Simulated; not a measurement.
Species: the lawrencium ion Lr+. Configuration: [Rn] 5f14 7s2. Calculated with a radial shooting solver on a logarithmic mesh with Libxc functionals: scalar-relativistic Kohn-Sham, r2SCAN, spin-unpolarised, spherical densities, finite nucleus; meta-GGA in the generalised Kohn-Sham scheme; Fermi nuclear charge, rms radius 5.95 fm (estimated from 0.836 A^(1/3) + 0.57 fm); hard spherical wall at 10 bohr.

Radial electron density D(r) = 4 pi r^2 rho(r):

```
   r/bohr * D(r) (the largest magnitude, 206, reaches the edge; | marks zero)
 0.001254 |             *
 0.001727 |                  *
 0.002359 |                         *
 0.003223 |                               *
 0.004439 |                                     *
 0.006064 |                                        *
 0.008351 |                                       *
  0.01141 |                                    *
  0.01559 |                                   *
  0.02146 |                                         *
  0.02932 |                                                    *
  0.04038 |                                                      *
  0.05517 |                                             *
  0.07536 |                                              *
   0.1038 |                                                      *
   0.1418 |                                         *
   0.1953 |                                    *
   0.2668 |                                       *
   0.3644 |                     *
   0.5019 |              *
   0.6856 |             *
   0.9442 |       *
     1.29 |   *
    1.762 | *
    2.427 |*
    3.315 *
    4.566 *
    6.238 *
    8.521 *
```

D(r) has 5 maxima, at r = 0.00667, 0.0355, 0.102, 0.244, 0.561 bohr, and minima at 0.0143, 0.0632, 0.176, 0.486 bohr, inside which lie 1.80, 10.68, 30.28, 63.15 electrons.

Timing: the calculation behind this took 0.23 s on one thread (processor not recorded).
